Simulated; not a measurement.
The aim was a calculation of CH7Si2, doublet, at a GFN2-xTB geometry with MP2/6-31G.

The input:
Input:
```yaml
crystal:
  periodic: [false, false, false]
  atoms:
    - {symbol: Si, position_ang: [1.59988694, 0.34736675, 0.04848937]}
    - {symbol: C, position_ang: [0.09882935, -0.73051698, -0.37843236]}
    - {symbol: Si, position_ang: [-1.55306880, 0.00925851, 0.19494587]}
    - {symbol: H, position_ang: [2.87402570, -0.30575813, -0.24574037]}
    - {symbol: H, position_ang: [1.52258239, 1.68412327, -0.53094802]}
    - {symbol: H, position_ang: [0.06994554, -0.88620874, -1.45955576]}
    - {symbol: H, position_ang: [0.22570188, -1.71786266, 0.06658803]}
    - {symbol: H, position_ang: [-2.66919782, -0.85524983, -0.20323662]}
    - {symbol: H, position_ang: [-1.73717387, 1.32711411, -0.41750382]}
    - {symbol: H, position_ang: [-1.53431394, 0.14419024, 1.65289750]}
basis:
  gaussian:
    orbital: 6-31G
magnetization: {spin_polarized: true, initial_magnetization: 1}
correlation: {method: mp2}
```

What the program printed (banner, timings and long lists left out):

```
Error: YAML parse error: error: line 16 column 5: unknown field `orbital`, expected one of orbitals, fitting, final_grid, nuclear_model, ghost_atoms, point_charges, symmetry_tolerance_ang, pivot_positions_ang, initial_orbitals, maximum_overlap, occupation
  --> <input>:16:5
   |
14 | basis:
15 |   gaussian:
16 |     orbital: 6-31G
   |     ^ unknown field `orbital`, expected one of orbitals, fitting, final_grid, nuclear_model, ghost_atoms, point_charges, symmetry_tolerance_ang, pivot_positions_ang, initial_orbitals, maximum_overlap, occupation
17 | magnetization: {spin_polarized: true, initial_magnetization: 1}
18 | correlation: {method: mp2}
   |
```

Diagnose this run.

A key is misspelt. The program stops before any SCF cycle: `Error: YAML parse error: error: line 16 column 5: unknown field 'orbital', expected one of orbitals, fitting, final_grid, nuclear_model, ghost_atoms, point_charges, symmetry_tolerance_ang, pivot_positions_ang, initial_orbitals, maximum_overlap, occupation`. Mend: orbitals.
```diff
   gaussian:
-    orbital: 6-31G
+    orbitals: 6-31G
 magnetization: {spin_polarized: true, initial_magnetization: 1}
```
The mended run converges to -619.81935 Eh.
